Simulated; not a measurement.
Breaking the B1–H2 bond in BFH4O (SMILES BF.O) (multiplicity 1 held, fragments rigid). Energies count from the point at 1.201 Å.
Geometry at that point (charge 0, multiplicity 1):
```xyz
7

B     -0.69712     0.24215     0.15348
H     -0.93346     0.39115     1.32104
H     -1.54977    -0.17853    -0.57953
F      0.15679     1.16837    -0.40105
O      0.34633    -1.19622     0.24625
H      1.12414    -0.97129     0.77640
H      0.66294    -1.39760    -0.64585
```

R- and RO- levels are restricted; in cc, def2 and unpolarised 6-31G sets they are followed outwards from rest. U- levels take the lowest unrestricted solution at each point, which mixes spins at long bonds. Curves can end on different states.

Cores are frozen in the correlated methods.

The values were computed with an electronic-structure code (Gaussian basis) for Hartree–Fock, density functionals and correlated methods. Each number belongs to the level named beside it.

Task: One of these levels gives 129.54 kcal/mol for the energy at R = 3.842 Å. Name it.
A. R-MP2/cc-pVTZ
B. U-MP2/cc-pVTZ
C. R-HF/cc-pVTZ
D. R-r2SCAN/cc-pVTZ

Result: D, R-r2SCAN/cc-pVTZ. The others give 162.25 (R-HF/cc-pVTZ), 144.04 (R-MP2/cc-pVTZ), 108.58 (U-MP2/cc-pVTZ)

Doubts at one or more of the structures used: a restricted determinant that unrestricted orbitals would lower (R-HF/cc-pVTZ, R-r2SCAN/cc-pVTZ, R-MP2/cc-pVTZ); a spin-contaminated determinant (U-MP2/cc-pVTZ).

The program is a code for electronic structure.
